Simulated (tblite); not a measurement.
C7H16N2.
Atom-mapped SMILES: `[CH2:1]=[CH:2][N:3]([CH3:4])[NH:5][CH2:6][CH:7]([CH3:8])[CH3:9]` (hydrogens: H10, H11 on C1; H12 on C2; H13, H14, H15 on C4; H16 on N5; H17, H18 on C6; H19 on C7; H20, H21, H22 on C8; H23, H24, H25 on C9)

Geometry (GFN2-xTB, Å), atoms numbered from 1 in this order:
```
atom  x, y, z in Å
C1     2.832    1.266   -0.459
C2     2.780   -0.064   -0.424
N3     1.671   -0.843   -0.198
C4     1.844   -2.212    0.230
N5     0.492   -0.262    0.301
C6    -0.418    0.152   -0.760
C7    -1.686    0.763   -0.161
C8    -2.406   -0.257    0.716
C9    -2.605    1.266   -1.272
H10    3.752    1.769   -0.690
H11    1.978    1.898   -0.281
H12    3.671   -0.645   -0.619
H13    2.608   -2.689   -0.381
H14    0.899   -2.734    0.089
H15    2.131   -2.288    1.286
H16    0.717    0.534    0.900
H17   -0.672   -0.746   -1.330
H18    0.048    0.869   -1.453
H19   -1.393    1.616    0.463
H20   -2.765   -1.086    0.111
H21   -1.726   -0.648    1.467
H22   -3.258    0.200    1.214
H23   -2.099    2.007   -1.887
H24   -2.911    0.440   -1.910
H25   -3.497    1.721   -0.847
```

Method: GFN2-xTB as coded in tblite; computed harmonic values from a numerical Hessian at the method's own geometry, unscaled. Against measured fundamentals such values can be off by several per cent, at times by over 20. One conformer, not necessarily the lowest.

Harmonic wavenumbers (cm⁻¹): 33.2, 51.1, 108.8, 124.7, 132.4, 167.0, 198.3, 215.7, 239.7, 265.1, 334.1, 364.8, 409.3, 453.5, 469.0, 558.6, 632.5, 785.6, 802.8, 852.7, 885.2, 940.6, 950.1, 979.0, 982.0, 997.2, 1026.0, 1070.6, 1096.1, 1105.5, 1143.2, 1163.2, 1190.5, 1206.4, 1238.7, 1290.4, 1303.2, 1315.8, 1335.6, 1353.7, 1399.7, 1404.0, 1405.9, 1419.2, 1434.7, 1468.4, 1488.8, 1491.5, 1494.1, 1501.6, 1504.2, 1507.8, 1696.4, 2859.0, 2900.2, 2914.5, 2962.0, 3019.7, 3024.3, 3027.9, 3030.3, 3035.7, 3036.8, 3040.6, 3057.6, 3060.5, 3113.4, 3151.9, 3267.3.

A = 2688, B = 841.1, C = 701.2 MHz; mass 128.131 u (most abundant isotopes); point group C1, symmetry number 1.

Task: Zero-point energy?

Result: ½Σν̃ = 48745 cm⁻¹ = 583.12 kJ/mol.

Task: Give the ideal-gas entropy at 400 K and 1 bar in the rigid-rotor, harmonic-oscillator model (classical rotation).

Result: Translation 175.49, rotation 127.91, vibration 209.19: S = 512.6 J/(mol K).

Task: And Cp and H(400 K) − H(0)?

Result: Cp = 238.93 J/(mol K), of which vibrations give 205.67 (their classical limit is 69 R = 573.7); H(400 K) − H(0) = 55.60 kJ/mol without the zero-point energy, 42.30 from vibrations.

Task: How do the functions run with temperature in this model?

Result: 
```tsv
T (K)	S (J/(mol K))	Cp (J/(mol K))	H − H(0) (kJ/mol)	G − H(0) (kJ/mol)	ln q(vib)
50	253.4	61.6	2.27	-10.41	0.86
100	306.3	93.4	6.17	-24.46	2.47
298.15	450.4	186.8	33.91	-100.37	9.17
373.15	496.5	225.4	49.37	-135.89	11.59
500	571.1	286.0	81.90	-203.64	15.60
750	705.2	375.7	165.37	-363.55	23.29
1000	822.2	436.5	267.38	-554.81	30.57
```

q(vib) and H(0) count from the zero-point level.

Task: Which modes carry the vibrational entropy at 400 K?

Result: 33.2 cm⁻¹: 25.99; 51.1 cm⁻¹: 22.41; 108.8 cm⁻¹: 16.17; 124.7 cm⁻¹: 15.05; 132.4 cm⁻¹: 14.56; 167.0 cm⁻¹: 12.68 J/(mol K); the other 63 give 102.34 together.

Task: What must be added to the electronic energy to get the Gibbs energy at 400 K and 1 bar?

Result: ZPE + [H(400 K) − H(0)] − T·S = 583.12 + 55.60 − 205.04 = 433.68 kJ/mol.

Task: Blend soft modes into free rotors: weight 1/[1 + (100 cm⁻¹/ν̃)⁴] for the oscillator and the rest for a rotor with moment μB/(μ + B), μ = h/(8π²ν), B = 10⁻⁴⁴ kg m². What vibrational entropy results?

Result: 191.92 J/(mol K) in place of 209.19, which changes −T·S at 400 K by +6.91 kJ/mol.

Hindered rotation and anharmonicity are outside this model. Other conformers, if any are populated, would add a mixing term that is left out. The structure is chiral; the term R ln 2 for an equal mix with its mirror image is left out.

Hardware: one thread, Arm Neoverse V1 (aarch64), shared host with 32 logical CPUs at a one-minute load of 10. Cost: 1.1 s of wall time. The figure is for the frequency step alone.
